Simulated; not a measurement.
Reactions of C4H9Cl2GaO (`CC(C)(C)[O][Ga]([Cl])[Cl]`).

Isolated molecules relaxed with PBE0-D4/def2-TZVP; ΔE leaves out vibrations. CCSD(T)/CBS is the MP2 limit (def2-TZVPP, def2-QZVPP) plus CCSD(T) − MP2 in def2-TZVPP, frozen cores. This one scheme is used for every species. Functionals use def2-TZVPP. B3LYP here is the variant with VWN-RPA as its local correlation; programs differ in this. For Ga, Ge outer-core shells are correlated without core-valence functions, which leaves a few kJ/mol of doubt a bond. Scalar relativity is left out up to krypton. One conformer a species, not always the lowest.

```csv
reaction,MP2/CBS(def2) (eV),B3LYP-D4 (eV)
`CC(C)(C)[O][Ga]([Cl])[Cl]` + `CNC(C)C` → `CC(C)[NH][Ga]([Cl])[Cl]` + `COC(C)(C)C`,0.25,0.26
`CC(C)(C)[O][Ga]([Cl])[Cl]` + `O=C/C=C\O` → `[Cl][Ga-]1([Cl])[O]C=CC=[O+]1` + `CC(C)(C)O`,-1.05,-1.08
`CC(C)(C)[O][Ga]([Cl])[Cl]` + `CNC` → `C[N](C)[Ga]([Cl])[Cl]` + `CC(C)(C)O`,0.03,0.11
`CC(C)(C)[O][Ga]([Cl])[Cl]` → `[OH][Ga]([Cl])[Cl]` + `C=C(C)C`,0.79,0.66
`CC(C)(C)[O][Ga]([Cl])[Cl]` + H–F → `CC(C)(C)[O][Ga]([F])[Cl]` + HCl,0.43,0.33
`CC(C)(C)[O][Ga]([Cl])[Cl]` + `C#[C][AlH2]` → `C#[C][Ga]([Cl])[Cl]` + `CC(C)(C)[O][AlH2]`,-0.55,-0.54
`CC(C)(C)[O][Ga]([Cl])[Cl]` + H₂O → `[OH][Ga]([Cl])[Cl]` + `CC(C)(C)O`,0.08,0.05
`CC(C)(C)[O][Ga]([Cl])[Cl]` + `[CH3][GeH]([NH2])[F]` → `[CH3][GeH]([F])[NH]C(C)(C)C` + `[OH][Ga]([Cl])[Cl]`,-0.08,0.03
```

Q: Give the CCSD(T)/CBS values in the same order. (An estimate is asked.)

A: The calculation gave: 0.23, -1.10, 0.04, 0.74, 0.38, -0.54, 0.06, -0.04 eV.

Largest T1 diagnostic: 0.018, for `O=C/C=C\O`.

Wall-clock times of runs on species here (2 to 16 atoms): CCSD(T)/def2-QZVPP single point (4 runs), 0.75 to 16 s each on 2 threads, plus one NVIDIA H100 GPU for one of the runs; PBE0-D4/def2-TZVP vibrational analysis (14 runs), 0.8 s to 4.8 min each on 2 to 4 threads, plus one NVIDIA H100 GPU for 2 of the runs. They ran on various AMD EPYC and Arm Neoverse processors (where recorded). Some hosts and some GPUs were shared, so the times are rough. The program was a development build.
